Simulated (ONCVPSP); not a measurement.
# PBE ONCV dataset for plutonium, non-relativistic all-electron reference.

ONCVPSP 4.0.1 input, shortened (lines: element, Z, core and valence counts, functional; n l f; lmax; l rc ep ncon nbas qcut; lloc lpopt rc5 dvloc0; l nproj debl; icmod fcfact rcfact), PBE, non-relativistic:

```
  Pu 94.00   15    2        4      upf
    1    0    2.00
    2    0    2.00
    2    1    6.00
    3    0    2.00
    3    1    6.00
    3    2   10.00
    4    0    2.00
    4    1    6.00
    4    2   10.00
    4    3   14.00
    5    0    2.00
    5    1    6.00
    5    2   10.00
    6    0    2.00
    6    1    6.00
    5    3    6.00
    7    0    2.00
    3
    0    4.00    0.00    5    8    1.30
    1    3.75    0.03    4    8    2.50
    2    3.70    0.24    4    8    3.00
    3    1.30    0.00    4    9   12.40
    4    5    1.00    0.00
    0    2    3.80
    1    2    0.50
    2    2    1.30
    3    2    4.00
    0    0.00    0.00
```

In the p channel the program set the typed energies aside and used 0.050, 0.550 Ha. In the d channel the program set the typed energies aside and used -0.099, 1.201 Ha.

**Question.** Estimate the cutoffs (Ha) at which the residual kinetic energy of the hardest occupied pseudo-wave falls to 1 and 0.1 mHa per electron.

**Answer.** 60 Ha and 68 Ha.

**Question.** Does the potential have ghost states?

**Answer.** Ghosts flagged at negative energy: s at -444.0 eV, s at -51.3 eV, p at -162.4 eV, p at -15.7 eV, d at -83.0 eV; GHOST(+) flagged for s at 102.4 eV, p at 140.4 eV. A true bound ghost makes a file unfit for plane-wave use.

**Question.** Which valence shell sets the plane-wave cutoff?

**Answer.** 5f: 60 Ha for 1 mHa per electron, against 2 Ha for 7s.

**Question.** Tests: 5f6 7s1; 5f6 7s0; 5f5 7s0; 5f6 7s1.5. Which has the largest error in its energy relative to the reference configuration, and how large is it?

**Answer.** 5f5 7s0, with -653 meV (all-electron minus pseudo) on +42.75 eV.

The ONCVPSP run behind this took 9.2 s on one thread (processor not recorded).
